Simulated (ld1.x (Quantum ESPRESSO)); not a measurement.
**mendelevium (Md), TM: configuration errors across variants**

| Quantity | Value |
| --- | --- |
| Element | Md (Z = 101) |
| Generator | ld1.x (Quantum ESPRESSO) 7.5 |
| Type | norm-conserving Troullier–Martins (Kleinman–Bylander form) |
| Functional | PBE |
| Relativity | scalar-relativistic |
| Frozen core | [Rn] |
| Valence charge | 15 |
| Reference configuration | 5f13 6d0 7s2 7p0 |
| Partial waves | 7s (bound): rc 3.25 bohr; 7p (bound, empty): rc 4.20 bohr; 6d (bound, empty): rc 2.90 bohr; 5f (bound): rc 1.25 bohr |
| Local potential | all-electron potential smoothed inside 4.10 bohr (lloc = -1) |
| Core correction | Bessel-smoothed model core inside 0.70 bohr |

All-electron excitation energies from the reference (eV): (1) 5f13 6d0 7s1 7p0 6.809; (2) 5f13 6d0 7s0 7p0 19.594; (3) 5f12 6d0 7s0 7p0 47.549; (4) 5f13 6d1 7s0 7p0 10.427; (5) 5f13 6d1 7s1 7p0 3.702; (6) 5f14 6d0 7s0 7p0 6.128.

A true bound ghost makes a file unfit for plane-wave use even where its test errors are small: the radial tests pick states by their node count and pass the ghost by.

Errors AE − PS in meV (a dash: test not solved or not reliable):

```tsv
change	(1)	(2)	(3)	(4)	(5)	(6)	bound ghosts
base	-19	-101	-1840	-33	-8.8	-1080	none
local potential all-electron potential smoothed inside 1.60 bohr (lloc = -1)	-12	-93	-966	-26	-8.1	-462	s, p
local potential all-electron potential smoothed inside 2.50 bohr (lloc = -1)	-17	-94	-1087	-27	-8.2	-548	s
local potential all-electron potential smoothed inside 2.80 bohr (lloc = -1)	+48	-94	-1149	-27	-8.1	-592	s
local potential all-electron potential smoothed inside 3.44 bohr (lloc = -1)	-15	-95	-1318	–	-8.3	-710	none
local potential all-electron potential smoothed inside 4.02 bohr (lloc = -1)	-17	-96	-1433	-29	-8.4	-791	none
```

Q: Give the same row for: local potential all-electron potential smoothed inside 4.76 bohr (lloc = -1).

A: -22, –, –, -39, -8.9, -1182; bound ghosts: none. Not counted: 5f12 6d0 7s0 7p0 (solver errors, printed error -2.0 eV).

Cost: 7 timed runs behind this took 2.5 to 3.6 s of wall time each (median 2.5 s), on one thread (processor not recorded).
